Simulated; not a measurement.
The cluster IrC6⁻, relaxed as a singlet with RKS r2SCAN-D4/def2-SVPD, starting from the GFN2-xTB geometry. Force threshold 0.02 eV/Å.

In the def2 sets Ir takes a core potential; there is no spin–orbit coupling. The restricted singlet is unstable towards broken spin symmetry in Hartree–Fock (as tested in another run); at r2SCAN-D4/def2-SVPD this wasn't settled. The structure comes from a short search, and lower isomers may exist.

Start:

```tsv
atom	x (Å)	y (Å)	z (Å)
Ir1	1.803	0.660	1.317
C2	0.288	-0.087	-1.210
C3	-1.207	-0.376	-0.394
C4	-1.082	-0.163	0.932
C5	-1.029	-0.505	-1.704
C6	1.295	0.271	-0.550
C7	-0.068	0.199	1.609
```

(1) Estimate the energy that the relaxation releases and the steps that it takes.

(2) Does the start keep its bonding and symmetry?

(3) Predict the relaxed structure.

Answers

(1) 1.18 eV, in 12 steps; 30 s on 4 threads of Arm Neoverse V1 on a shared host. No frequencies were taken in this run, so the end may be a saddle point.

(2) Bonds lost: C2–C3 (atoms count from 1). Bonds formed: Ir1–C2 (atoms count from 1). Point group Cs at the start, Cs at the end, both within 0.05 Å.

(3) 
Cartesian coordinates in Å:
```
Ir 1.5164 0.5409 1.0064
C 0.4993 -0.0404 -1.2893
C -1.3170 -0.3733 -0.1638
C -1.4226 -0.2224 1.1567
C -0.7856 -0.3935 -1.3534
C 1.6853 0.3344 -0.8477
C -0.1758 0.1543 1.4912
```
Bond lengths: 5 × C–C 1.30 to 1.34 Å; 3 × C–Ir 1.80 to 2.58 Å.
